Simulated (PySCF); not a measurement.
## Finite-field polarisability of Os²⁺ (osmium, charge +2)

[Xe] 4f14 5d6, high-spin 5D determinant. All numbers are calculated (PySCF 2.14, the spin-free X2C one-electron Hamiltonian (Gaussian nucleus), in x2c-TZVPPall with one added diffuse shell each of s, p, d, f type (12s8p8d4f1g, 113 functions)). Frozen: [Xe] 4f14. Energy changes in a uniform field (μhartree):

```
axis  F (au)        HF       MP2      CCSD   CCSD(T)
   x  0.0043   -98.527  -102.347  -103.862  -104.968
   x  0.0086  -394.218  -409.509  -415.572  -420.005
   z  0.0045  -101.100  -103.005  -105.000  -106.017
   z   0.009  -404.567  -412.192  -420.184  -424.261
```

By symmetry the remaining axis equals x.

(1) Derive α along x at CCSD(T) from the two fields.

(2) And the mean polarisability at each level?

Spin-orbit coupling, absent here, splits the open shell strongly.

## Answers

(1) With ΔE = −αF²/2 − γF⁴/24, α = −(16 ΔE(F) − ΔE(2F))/(6F²) = 11.35 bohr³.

(2) The components xx, yy, zz at CCSD(T) are 11.35, 11.35, 10.47, the third axis being equal by symmetry to one of the two computed. Means: HF 10.43, MP2 10.77, CCSD 10.95, CCSD(T) 11.06 bohr³.
